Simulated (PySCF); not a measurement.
PySCF job for In(H)(Me)2(SH2) (C2H9InS), SMILES S.[CH3][InH][CH3] (of its parts, which are bonded in the computed structure), neutral, multiplicity 1, TDA-PBE/def2-SVPD. The structure is a stationary point at PBE0-D3(BJ)/def2-SVP. The structure was generated by enumeration; whether it is a known compound was not checked. The def2 effective core potentials stand for the cores of In; spin–orbit coupling is left out.

```python
import numpy as np
from pyscf import gto, scf, dft, tdscf

mol = gto.M(
    atom='''
    In   -0.08353970   -0.40255726   -0.46229849
    H    -1.21040832   -1.69459552   -0.12757742
    C     2.03934031   -0.72648353   -0.07462974
    H     2.19968308   -1.33069434    0.83144319
    H     2.57476469    0.22942220    0.03547079
    H     2.49695100   -1.26745390   -0.91825538
    C    -0.69733714    1.31254163   -1.65184507
    H    -1.71297429    1.63785681   -1.38192435
    H    -0.70320637    1.04494719   -2.72029958
    H    -0.00534173    2.15803714   -1.52055299
    S    -0.51532320    0.87907731    2.11646192
    H    -0.02411879   -0.15863013    2.82786873
    H     0.67124851    1.52483039    2.12191087
    ''',
    basis='def2-SVPD',
    ecp={'In': 'def2-svp'},
    charge=0,
    spin=0,
    max_memory=1600,
    verbose=4,
)
mf = dft.RKS(mol, xc='pbe').density_fit(auxbasis='def2-universal-jkfit')
mf.grids.level = 3
mf.conv_tol = 1e-9
mf.max_cycle = 100
mf.kernel()
mf.grids = dft.Grids(mol).set(level=1).build(with_non0tab=True)  # coarser grid for the response kernel
td = tdscf.TDA(mf)
td.singlet = True
td.nstates = 10
td.conv_tol = 1e-4
td.positive_eig_threshold = 1e-6
td.kernel(x0=td.get_init_guess(mf, 15))
td.analyze()
tt = tdscf.TDA(mf)
tt.singlet = False
tt.nstates = 4
tt.conv_tol = 1e-4
tt.positive_eig_threshold = 1e-6
tt.kernel(x0=tt.get_init_guess(mf, 9))
tt.analyze(verbose=3)
```

Output:

```
PySCF version 2.14.0

[INPUT] verbose = 4
[INPUT] num. atoms = 13
[INPUT] num. electrons = 58
[INPUT] charge = 0
[INPUT] spin (= nelec alpha-beta = 2S) = 0
[INPUT] symmetry False subgroup None
[INPUT] Mole.unit = angstrom
[INPUT] Symbol           X                Y                Z      unit          X                Y                Z       unit  Magmom
[INPUT]  1 In    -0.083539700000  -0.402557260000  -0.462298490000 AA   -0.157867153528  -0.760722970855  -0.873617533900 Bohr   0.0
[INPUT]  2 H     -1.210408320000  -1.694595520000  -0.127577420000 AA   -2.287340223695  -3.202321424715  -0.241086383479 Bohr   0.0
[INPUT]  3 C      2.039340310000  -0.726483530000  -0.074629740000 AA    3.853794660686  -1.372854905707  -0.141029769347 Bohr   0.0
[INPUT]  4 H      2.199683080000  -1.330694340000   0.831443190000 AA    4.156798582040  -2.514647858109   1.571199917235 Bohr   0.0
[INPUT]  5 H      2.574764690000   0.229422200000   0.035470790000 AA    4.865600099301   0.433545124895   0.067030078522 Bohr   0.0
[INPUT]  6 H      2.496951000000  -1.267453900000  -0.918255380000 AA    4.718553536459  -2.395140746512  -1.735251180608 Bohr   0.0
[INPUT]  7 C     -0.697337140000   1.312541630000  -1.651845070000 AA   -1.317776211087   2.480344207790  -3.121534782513 Bohr   0.0
[INPUT]  8 H     -1.712974290000   1.637856810000  -1.381924350000 AA   -3.237052266521   3.095100802154  -2.611458546368 Bohr   0.0
[INPUT]  9 H     -0.703206370000   1.044947190000  -2.720299580000 AA   -1.328867448350   1.974664003734  -5.140621182969 Bohr   0.0
[INPUT] 10 H     -0.005341730000   2.158037140000  -1.520552990000 AA   -0.010094406731   4.078099161240  -2.873428708989 Bohr   0.0
[INPUT] 11 S     -0.515323200000   0.879077310000   2.116461920000 AA   -0.973819713634   1.661215358219   3.999533381871 Bohr   0.0
[INPUT] 12 H     -0.024118790000  -0.158630130000   2.827868730000 AA   -0.045577907556  -0.299767500804   5.343897415922 Bohr   0.0
[INPUT] 13 H      0.671248510000   1.524830390000   2.121910870000 AA    1.268475845422   2.881511823514   4.009830405038 Bohr   0.0

nuclear repulsion = 251.6136145208
number of shells = 75
number of NR pGTOs = 262
number of NR cGTOs = 171
basis = def2-SVPD
ecp = {'In': 'def2-svp'}


[settings echo left out]
init E= -647.770285277635
  HOMO = -0.585343237549667  LUMO = -0.501916857171781  gap/eV = 2.27015
cycle= 1 E= -667.368192409827  delta_E= -19.6  |g|= 2.73  |ddm|= 16.4
  HOMO = 0.0438001371840926  LUMO = 0.0493564240600855  gap/eV = 0.15119
cycle= 2 E= -610.298345779997  delta_E= 57.1  |g|= 8.42  |ddm|= 37.1
  HOMO = -0.235061612379849  LUMO = -0.195057041369666  gap/eV = 1.08858
cycle= 3 E= -668.695849688898  delta_E= -58.4  |g|= 1.37  |ddm|= 35.9
  HOMO = -0.200266106025514  LUMO = -0.188061920814371  gap/eV = 0.33209
cycle= 4 E= -668.561842767702  delta_E= 0.134  |g|= 1.42  |ddm|= 4.22
  HOMO = -0.208967910548181  LUMO = -0.0427451742759505  gap/eV = 4.52315
cycle= 5 E= -669.407540010892  delta_E= -0.846  |g|= 0.379  |ddm|= 2.87
  HOMO = -0.19782943775517  LUMO = -0.0377692124231866  gap/eV = 4.35546
cycle= 6 E= -669.413712894186  delta_E= -0.00617  |g|= 0.345  |ddm|= 0.926
  HOMO = -0.214131245530345  LUMO = -0.0460912258288466  gap/eV = 4.57260
cycle= 7 E= -669.448550420009  delta_E= -0.0348  |g|= 0.0579  |ddm|= 0.477
  HOMO = -0.213356779536361  LUMO = -0.0466875944171191  gap/eV = 4.53530
cycle= 8 E= -669.449648507415  delta_E= -0.0011  |g|= 0.0159  |ddm|= 0.107
  HOMO = -0.211797757544096  LUMO = -0.046441551994355  gap/eV = 4.49957
cycle= 9 E= -669.449716381687  delta_E= -6.79e-05  |g|= 0.00687  |ddm|= 0.0284
  HOMO = -0.212218170531259  LUMO = -0.0463523367946044  gap/eV = 4.51344
cycle= 10 E= -669.449731995311  delta_E= -1.56e-05  |g|= 0.00175  |ddm|= 0.0119
  HOMO = -0.212054651090554  LUMO = -0.046460457185047  gap/eV = 4.50605
cycle= 11 E= -669.449732946471  delta_E= -9.51e-07  |g|= 0.000577  |ddm|= 0.00294
  HOMO = -0.212090266926552  LUMO = -0.0464858691229615  gap/eV = 4.50633
cycle= 12 E= -669.449733065346  delta_E= -1.19e-07  |g|= 0.000104  |ddm|= 0.00104
  HOMO = -0.212085419972849  LUMO = -0.0464882902875767  gap/eV = 4.50613
cycle= 13 E= -669.449733068706  delta_E= -3.36e-09  |g|= 3e-05  |ddm|= 0.000206
  HOMO = -0.212085618731246  LUMO = -0.0464855819183505  gap/eV = 4.50621
cycle= 14 E= -669.449733069043  delta_E= -3.37e-10  |g|= 8.34e-06  |ddm|= 5.98e-05
  HOMO = -0.21208640367356  LUMO = -0.0464851946471063  gap/eV = 4.50624
Extra cycle  E= -669.44973306903  delta_E= 1.31e-11  |g|= 1.05e-05  |ddm|= 2.75e-05
converged SCF energy = -669.44973306903
tot grids = 47016
Overwritten attributes  positive_eig_threshold  of <class 'pyscf.tdscf.rks.TDA'>


******** <class 'pyscf.tdscf.rks.TDA'> for <class 'pyscf.df.df_jk.DFRKS'> ********
nstates = 10 singlet
deg_eia_thresh = 1.000e-03
wfnsym = None
conv_tol = 0.0001
eigh lindep = 1e-12
eigh level_shift = 0
eigh max_cycle = 100


Excitation energies (eV)
[4.52064176 4.53483295 4.75844954 4.80143045 5.07779957 5.35139136
 6.01761328 6.14118444 6.1435458  6.18800044]

** Singlet excitation energies and oscillator strengths **
Excited State   1:      4.52064 eV    274.26 nm  f=0.0029
      29 -> 30       -0.70094
Excited State   2:      4.53483 eV    273.40 nm  f=0.0015
      29 -> 31        0.70080
Excited State   3:      4.75845 eV    260.56 nm  f=0.0009
      28 -> 30       -0.64239
      28 -> 31       -0.29348
Excited State   4:      4.80143 eV    258.22 nm  f=0.0075
      28 -> 30        0.29214
      28 -> 31       -0.64142
Excited State   5:      5.07780 eV    244.17 nm  f=0.0075
      29 -> 32        0.70297
Excited State   6:      5.35139 eV    231.69 nm  f=0.0008
      28 -> 32       -0.70093
Excited State   7:      6.01761 eV    206.04 nm  f=0.0592
      28 -> 33       -0.13967
      28 -> 34        0.13770
      29 -> 33       -0.55706
      29 -> 34        0.32690
      29 -> 35       -0.14491
Excited State   8:      6.14118 eV    201.89 nm  f=0.0370
      27 -> 30        0.16879
      27 -> 31        0.24909
      28 -> 33       -0.27937
      29 -> 33        0.26643
      29 -> 34        0.45415
      29 -> 35        0.15054
Excited State   9:      6.14355 eV    201.81 nm  f=0.0177
      27 -> 30       -0.39550
      27 -> 31       -0.49813
      28 -> 33       -0.17385
      29 -> 33        0.10866
      29 -> 34        0.21101
Excited State  10:      6.18800 eV    200.36 nm  f=0.1070
      27 -> 30       -0.54670
      27 -> 31        0.42138

** Transition electric dipole moments (AU) **
state          X           Y           Z        Dip. S.      Osc.
  1        -0.1133      0.0471     -0.1038      0.0258      0.0029
  2         0.0536     -0.0475      0.0930      0.0138      0.0015
  3        -0.0260      0.0613      0.0536      0.0073      0.0009
  4        -0.0419      0.0974      0.2284      0.0634      0.0075
  5         0.1770     -0.1072      0.1328      0.0605      0.0075
  6        -0.0276      0.0214      0.0671      0.0057      0.0008
  7        -0.4348      0.3729     -0.2705      0.4013      0.0592
  8         0.3436     -0.2432      0.2622      0.2459      0.0370
  9         0.1718     -0.2596     -0.1436      0.1175      0.0177
 10         0.2144     -0.2950     -0.7569      0.7060      0.1070

WARN: ECP detected. Skipping calculation of transition velocity and magnetic dipole moments, which have not yet been implemented.



******** <class 'pyscf.tdscf.rks.TDA'> for <class 'pyscf.df.df_jk.DFRKS'> ********
nstates = 4 triplet
deg_eia_thresh = 1.000e-03
wfnsym = None
conv_tol = 0.0001
eigh lindep = 1e-12
eigh level_shift = 0
eigh max_cycle = 100


Excitation energies (eV)
[4.47441035 4.51071885 4.68801182 4.74267186]

** Triplet excitation energies and oscillator strengths **
Excited State   1:      4.47441 eV    277.10 nm  f=0.0000
Excited State   2:      4.51072 eV    274.87 nm  f=0.0000
Excited State   3:      4.68801 eV    264.47 nm  f=0.0000
Excited State   4:      4.74267 eV    261.42 nm  f=0.0000
```

The calculation finished and met its thresholds.
